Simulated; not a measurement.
Results of a calculation; reference values are marked as such.
Sb3+, 48 electrons, occupied as [Kr] 4d8 5s2 5d2 (not the ground configuration). Level of theory: Dirac Kohn-Sham, PBE, spin-unpolarised, spherical densities, finite nucleus; open shells fill j = l - 1/2 first; Fermi nuclear charge, rms radius 4.6802 fm (a radial shooting solver on a logarithmic mesh with Libxc functionals).

Spin-orbit splittings of the eigenvalues, e(l+1/2) - e(l-1/2), with zeta = 2 splitting/(2l+1) and mean radii in bohr:

| shell | occ. | splitting (eV) | zeta (eV) | <r> j=l-1/2 | <r> j=l+1/2 |
|---|---|---|---|---|---|
| 2p | 6 | 251.8 | 167.9 | 0.1033 | 0.1087 |
| 3p | 6 | 46.51 | 31.01 | 0.3207 | 0.3320 |
| 3d | 10 | 9.673 | 3.869 | 0.3031 | 0.3067 |
| 4p | 6 | 8.911 | 5.941 | 0.8191 | 0.8459 |
| 4d | 8 | 1.389 | 0.5555 | 0.9653 | 0.9755 |
| 5p | 0 | 1.342 | 0.8949 | 2.104 | 2.167 |
| 5d | 2 | 0.1605 | 0.06420 | 2.865 | 2.886 |

The calculation behind this needed 0.18 s of wall time on one thread (processor not recorded).
